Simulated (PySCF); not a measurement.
Geometry:
```json
{"atom": "F1", "x (Å)": "1.592", "y (Å)": "0.993", "z (Å)": "0.194"}
{"atom": "B2", "x (Å)": "0.882", "y (Å)": "-0.099", "z (Å)": "-0.012"}
{"atom": "As3", "x (Å)": "-1.021", "y (Å)": "0.042", "z (Å)": "-0.695"}
{"atom": "H4", "x (Å)": "1.440", "y (Å)": "-1.166", "z (Å)": "0.123"}
{"atom": "H5", "x (Å)": "-1.409", "y (Å)": "1.229", "z (Å)": "0.172"}
{"atom": "H6", "x (Å)": "-1.550", "y (Å)": "-1.016", "z (Å)": "0.257"}
```

[PySCF: geometry from PBE0-D3(BJ)/def2-SVP; PBE0/pcSseg-1 with gauge-including orbitals; non-relativistic Hamiltonian; no solvent model; a single conformation; equivalent nuclei averaged]

Referencing at the same level of theory: ¹H (σref 31.27) vs TMS; CFCl3 for ¹⁹F (σref 177.25); ¹¹B (σref 100.73) against BF3·OEt2; ⁷⁵As (σref 1910.42) against AsH3.

```json
{"atoms": "H4", "nucleus": "¹H", "count": "1", "δ (ppm)": "6.96"}
{"atoms": "As3", "nucleus": "⁷⁵As", "count": "1", "δ (ppm)": "?"}
{"atoms": "B2", "nucleus": "¹¹B", "count": "1", "δ (ppm)": "?"}
{"atoms": "H5/H6", "nucleus": "¹H", "count": "2", "δ (ppm)": "2.72"}
{"atoms": "F1", "nucleus": "¹⁹F", "count": "1", "δ (ppm)": "47.0"}
```

Fill in the missing shifts.

Results:


- B2: 73.1 ppm, boron bonded to As, F, H
- As3: 102 ppm, arsenic bonded to B, 2 H

Relativistic effects, spin–orbit coupling among them, are left out; they matter for As and for the light atoms bonded to it. Hydrogens on boron are broadened and split by ¹¹B (spin 3/2, 80 %) and 10B (spin 3). Unscaled 19F shifts against computed CFCl3 carry errors that often reach 10 to 50 ppm.

Time and hardware: the PBE0/pcSseg-1 NMR shielding run behind this (6 atoms in its input) took 4.5 s of wall time on one thread (processor not recorded).
